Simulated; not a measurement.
Problem. The mean radii <r> (bohr) of the occupied orbitals of an atom or ion are listed with their occupations. All-electron calculation, scalar-relativistic Kohn-Sham, PBE, spin-unpolarised, spherical densities, point nucleus. Program: a radial shooting solver on a logarithmic mesh with Libxc functionals.

orbital  occ.      <r>
1s          2  0.01157
2s          2  0.04856
2p          6  0.04692
3s          2   0.1258
3p          6   0.1329
3d         10   0.1216
4s          2   0.2698
4p          6   0.2959
4d         10   0.3056
4f         14   0.2945
5s          2   0.5446
5p          6   0.6210
5d         10   0.7145
6s          2    1.181
6p          4    1.479
5f         13   0.9884
6d          2    2.165

Name the element and its charge.

Solution. Z = 102, nobelium, charge +3: No3+ in [Hg] 5f13 6p4 6d2. The 1s radius gives Z: for a bare nucleus <r> = (2 gamma + 1)/(2Z) with gamma = sqrt(1 - (Z/c)^2), 0.01145 bohr for Z = 102, and screening makes it slightly larger (0.01157 here). The occupations add up to 99, and the charge is Z minus that.

Time and hardware: the calculation behind this needed 0.17 s of wall time on one thread (processor not recorded).
